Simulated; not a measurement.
`[SiH3][O][AlH][Br]` and `[CH3][AlH][O][SiH3]` differ in one atom or group.

PBE0-D4/def2-TZVP geometries, multiplicity 1. Each molecule was computed in one conformer, which needn't be the lowest.

Scalar relativity is left out up to krypton.

```csv
property,`[SiH3][O][AlH][Br]`
HOMO–LUMO gap (ωB97M-V/def2-TZVPP) / eV,11.40
HOMO–LUMO gap (B3LYP/def2-TZVPP) / eV,7.07
HOMO energy (PBE0/def2-TZVPP) / eV,-8.63
HOMO energy (PBE/def2-TZVPP) / eV,-7.33
HOMO energy (ωB97M-V/def2-TZVPP) / eV,-10.86
"ideal-gas entropy at 298 K and 1 bar (rigid rotor, harmonic PBE0-D4/def2-TZVP) / J/(mol·K)",381
```

**Question.** Give the same properties after the change, and the shifts. (An estimate is asked.)

**Answer.** The program gave:
```tsv
property	`[CH3][AlH][O][SiH3]`	shift
HOMO–LUMO gap (ωB97M-V/def2-TZVPP) / eV	11.02	-0.38
HOMO–LUMO gap (B3LYP/def2-TZVPP) / eV	6.81	-0.26
HOMO energy (PBE0/def2-TZVPP) / eV	-7.93	0.70
HOMO energy (PBE/def2-TZVPP) / eV	-6.62	0.71
HOMO energy (ωB97M-V/def2-TZVPP) / eV	-10.16	0.70
ideal-gas entropy at 298 K and 1 bar (rigid rotor, harmonic PBE0-D4/def2-TZVP) / J/(mol·K)	395	14
```

With PBE0 the HOMO rises by 0.70 eV and the LUMO rises by 0.39 eV, so the gap narrows by about 0.31 eV. PBE moves the HOMO by 0.71 eV and ωB97M-V by 0.70 eV. The zero-point energy changes by 88.7 kJ/mol with +9 modes. Modes under 60 cm⁻¹, often nearly free rotors, make the harmonic entropy too high.

B3LYP here is the variant with VWN-RPA as its local correlation; programs differ in this.

Spin–orbit coupling is left out; it splits and shifts lone-pair levels of the heavy atoms by tenths of an eV.

Wall-clock times of runs on species here (8 to 11 atoms): PBE0-D4/def2-TZVPP single point (2 runs), 3.1 to 6 s each; B97M-V/def2-TZVPP single point (2 runs), 8.5 to 12 s each; wB97M-V/def2-TZVPP single point (2 runs), 11 to 20 s each; PBE0-D4/def2-TZVP relaxation (2 runs), 23 to 32 s each; PBE0-D4/def2-TZVP vibrational analysis (2 runs), 1.9 to 3.6 min each. They ran on 2 to 4 threads of Arm Neoverse V2 (where recorded). Some hosts were shared, so the times are rough. The program was a development build.
